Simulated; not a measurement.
The numbers below are computed, except where a source is named.
All-electron atom: Th38+ in [Kr] 4d10 4f6 (the NIST ground configuration). Level of theory: non-relativistic Kohn-Sham, PBE, spin-polarised, spherical densities, point nucleus; open shells are filled with parallel spins first (spin-orbit coupling, left out, can overturn this in heavy ions); relativity is left out, which matters for an element this heavy (a radial shooting solver on a logarithmic mesh with Libxc functionals). Some entries of the table are withheld. Estimate them.

| orbital | occ. | eigenvalue (eV) | <1/r> (bohr^-1) | <r> (bohr) |
|---|---|---|---|---|
| 1s down | 1 | -97401.39 | 89.44 | 0.01680 |
| 1s up | 1 | -97401.36 | 89.44 | 0.01680 |
| 2s up | 1 | -17995.85 | 21.19 | 0.07039 |
| 2s down | 1 | -17995.13 | 21.19 | 0.07039 |
| 2p up | 3 | -17444.23 | 21.23 | 0.05937 |
| 2p down | 3 | -17443.82 | 21.23 | 0.05937 |
| 3s up | 1 | -5551.585 | 8.366 | 0.1748 |
| 3s down | 1 | -5539.607 | 8.378 | 0.1746 |
| 3p up | 3 | -5286.060 | 8.327 | 0.1658 |
| 3p down | 3 | -5275.279 | 8.338 | 0.1656 |
| 3d up | 5 | -4791.523 | 8.264 | 0.1438 |
| 3d down | 5 | -4783.938 | 8.275 | 0.1436 |
| 4s up | 1 | -2309.301 | 3.981 | 0.3580 |
| 4s down | 1 | -2298.490 | 3.969 | 0.3586 |
| 4p up | 3 | -2187.402 | 3.920 | 0.3552 |
| 4p down | 3 | -2176.441 | 3.907 | 0.3560 |
| 4d up | 5 | -1963.915 | 3.802 | 0.3459 |
| 4d down | 5 | -1952.278 | 3.788 | 0.3469 |
| 4f up | 6 | -1668.654 | 3.617 | (1) |
| 4f down | 0 | -1654.586 | 3.607 | (2) |

Answer. 
(1) 4f up <r> (bohr): 0.3203
(2) 4f down <r> (bohr): 0.3215

Timing: the calculation behind this needed 0.14 s on one thread (processor not recorded).
